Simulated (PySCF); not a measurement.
CH₅BF₂O₂, neutral, multiplicity 1.

```xyz
11

B      0.1528     0.3073     0.6341
F     -0.1362     1.4923     0.0278
F      1.4441     0.1476     1.0525
O     -0.8845    -0.2996     1.3165
H     -0.5462    -1.0210     1.8732
C     -0.8419    -0.7051    -1.7723
O      0.3122    -0.7663    -0.9212
H     -1.0122     0.3219    -2.1547
H     -1.6971    -0.9930    -1.1342
H     -0.7429    -1.4236    -2.6110
H      1.0940    -0.4218    -1.3958
```

The structure is a stationary point at PBE-D3(BJ)/def2-SVP. The structure was generated by enumeration; whether it is a known compound was not checked. Other conformers were not sampled.

Computed with PBE0/pcSseg-1 (PySCF). Non-relativistic, no solvent.

Question: Give the absolute GIAO shielding of each atom: isotropic value and principal components (ppm). (Estimate from the structure and the level; the computed values follow.)

Answer: 
```
atom  σ(iso)    σ11    σ22    σ33   span
----  ------  -----  -----  -----  -----
B1      92.7   84.2   85.6  108.4   24.3
F2     332.7  256.7  359.6  381.7  125.1
F3     317.4  238.0  341.4  373.0  135.0
O4     265.9  220.4  268.4  308.8   88.4
H5      29.1   22.4   24.6   40.4   18.0
C6     129.8   99.5  108.4  181.6   82.1
O7     276.7  227.8  263.1  339.2  111.5
H8      27.4   23.4   26.0   33.0    9.6
H9      27.1   23.3   26.2   32.0    8.8
H10     27.6   23.4   25.4   33.8   10.4
H11     29.6   21.0   27.3   40.5   19.5
```
